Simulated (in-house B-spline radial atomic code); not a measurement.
RPA and G0W0 on B3LYP (VWN-RPA): Rn VII (Rn6+)

Configuration [Xe] 4f14 5d10 6s2, mean-field start B3LYP (VWN-RPA). Computed with an all-electron radial atomic-structure program (B-spline basis): all electrons, scalar-relativistic (spin-free one-electron X2C), finite nucleus, each spin shell either full or empty, empty states to l = 9 with an (l + 1/2)⁻⁴ tail; G0W0 by contour deformation at full frequency.

Without the two-electron picture change, the correlation of inner shells comes somewhat too large for so heavy an element.

Command:
```bash
python run_gw.py task.json out
```
Settings (radii: box in bohr, nucleus in fm):
```
Z                        86
electrons                80
configuration            [Xe] 4f14 5d10 6s2
hamiltonian              x2c
method                   b3lyp
lmax                     9
rms_radius               5.6915
spin_polarised           False
box_radius               9.29
intervals                66
ion_configuration        [Xe] 4f14 5d10 6s1
```

Time taken, with all properties: 13 s on 1 thread of Arm Neoverse V2, with other jobs on the host.

Energies (hartree):

```json
{"term": "mean-field total", "value": "-23555.18304"}
{"term": "Hartree-Fock functional on these orbitals", "value": "-23548.47701"}
{"term": "direct second order", "value": "-8.1992"}
{"term": "second-order exchange", "value": "2.024"}
{"term": "SOSEX correction", "value": "1.9163"}
```

What is the RPA correlation energy, and what remains with SOSEX?

RPA gives -7.2837 hartree (-2.48 eV per electron); RPA + SOSEX gives -5.3673, and the second-order doubles -6.1751 hartree (no singles). RPA lacks exchange-type terms and so overcorrelates at short range.

Quasi-particle levels (eV):

```tsv
level	occupied	mean field	Σx - vxc	Σc	QP weight	G0W0
6s	yes	-86.20	-2.48	?	?	?
5d	yes	-117.64	-8.30	0.05	0.936	-125.88
6p	no	-65.63	5.71	-1.69	0.972	-61.60
```

G0W0 = mean field + (Σx - vxc) + Σc, with Σc (partial-wave tail included) taken at the quasi-particle energy. Only the outer levels were computed. Levels of low weight are left out.

Where does G0W0 put 6s?

At -91.36 eV, with Σc = -2.69 eV and a quasi-particle weight of 0.971. The tabulated removal energy is 88 ± 2 eV (NIST, tabulated theory); the calculation leaves out spin-orbit coupling, Breit and QED terms, and what these don't explain is the method's own error.

What does it cost to remove one electron (to [Xe] 4f14 5d10 6s1) by differences of total energies, each species on its own start (correlation terms add to the Hartree-Fock functional)?

B3LYP (VWN-RPA) 91.21 eV, Hartree-Fock functional 88.29 eV, + RPA 91.16 eV, + RPA + SOSEX 90.56 eV, + second order 92.08 eV. Tabulated: 88 ± 2 eV (NIST, tabulated theory); the calculation leaves out spin-orbit coupling, Breit and QED terms, and what these don't explain is the method's own error.
